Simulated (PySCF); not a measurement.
Structure problem from calculated spectra and properties.

Formula: C2H11NSi4.

| Quantity | Value |
| --- | --- |
| 1H NMR | chemical shifts (computed TMS as zero) by class: 4.28 (2 H), 4.24 (2 H), 4.12 (2 H), 3.52 (3 H), 0.11 (2 H) ppm [GIAO PBE0/pcSseg-1] |
| Triplet | lowest triplet excitation (Tamm–Dancoff): 5.89 eV [TDA CAM-B3LYP/def2-SVPD] |
| UV, first state | lowest singlet excitation: 6.90 eV (180 nm, f = 0.034) [TDDFT CAM-B3LYP/def2-SVPD] |
| Polarisability | 138.3 au [CAM-B3LYP/def2-SVPD] |
| Dipole | 3.58 D [CAM-B3LYP/def2-SVPD] |
| UV, strongest line | among the 8 lowest singlet transitions: S5 at 7.39 eV (168 nm, f = 0.096) [TDDFT CAM-B3LYP/def2-SVPD] |
| Rotational structure | rotational constants A, B, C: 1.697, 0.576, 0.473 GHz [GFN2-xTB] |
| 13C NMR | chemical shifts (computed TMS as zero) by class: 122.4 (1 C), -13.7 (1 C) ppm [GIAO PBE0/pcSseg-1] |
| NMR, other nuclei | isotropic shieldings of nuclei other than C and H, by class: -103 (1 N), 425 (1 Si), 425 (1 Si), 453 (1 Si), 465 (1 Si) ppm [GIAO PBE0/pcSseg-1] |

Gas-phase values; electronic properties from PySCF, density fitting. Levels stand in brackets. Isolated species at its GFN2-xTB geometry (one conformer only). NMR classes are plain means over equivalent atoms (diastereotopic ones count apart unless rotation or inversion swaps them), as if these changed places fast.

**Question.** What is the compound? Reason from the data.

**Answer.** Numbering: `[N:1]#[C:2][SiH2:3][SiH2:4][CH2:5][SiH2:6][SiH3:7]`. Its formula, C2H11NSi4, gives 2 degrees of unsaturation: 0 rings and 2 π bonds in the structure found. 2 carbons fall into 2 classes; from least to most shielded: cyano carbon [C2] (122.4 ppm), sp3 carbon bound to silicon [C5] (-13.7 ppm). Hydrogen classes from least to most shielded: 2 H on an SiH2 silicon, Si3 (4.28 ppm), 2 H on an SiH2 silicon, Si4 (4.24 ppm), 2 H on an SiH2 silicon, Si6 (4.12 ppm), 3 H on an SiH3 silicon, Si7 (3.52 ppm), 2 H on an sp3 carbon bound to silicon, C5 (0.11 ppm). The other shieldings belong to: -103 ppm, cyano nitrogen [N1]; 425 ppm, SiH2 silicon [Si6]; 425 ppm, SiH2 silicon [Si4]; 453 ppm, SiH2 silicon [Si3]; 465 ppm, SiH3 silicon [Si7]. The optimised geometry has point group C1 and is an asymmetric top. Structure: `N#C[SiH2][SiH2]C[SiH2][SiH3]`. Computed isomers that give other values at the same levels: `[SiH3]C#C[SiH2]N([SiH3])[SiH3]` (13C chemical shifts (computed TMS as zero) by class: 118.2 (1 C), 115.5 (1 C) ppm); `N#C[C@H]([SiH3])[SiH]([SiH3])[SiH3]` (13C chemical shifts (computed TMS as zero) by class: 125.2 (1 C), -9.5 (1 C) ppm); `N#CC[Si@@H]([SiH3])[SiH2][SiH3]` (13C chemical shifts (computed TMS as zero) by class: 123.8 (1 C), -1.9 (1 C) ppm). The assignments are read from this structure; whether some other isomer fits the data as well wasn't checked.

Shape of the structure used: `[N:1]#[C:2][SiH2:3][SiH2:4][CH2:5][SiH2:6][SiH3:7]`: C2–Si3–Si4–C5 25°, Si3–Si4–C5–Si6 62°, Si4–C5–Si6–Si7 176°.

Wall-clock times with 18 atoms in the input: PBE0/pcSseg-1 NMR shielding (4 runs), 37 s to 1.8 min each; TDDFT CAM-B3LYP/def2-SVPD, 2.7 min. They ran on one thread of Arm Neoverse N1 or Intel Xeon at 2.5 GHz (where recorded). The times give a sense of scale, and aren't a controlled comparison. Some hosts were shared, so the times are rough.
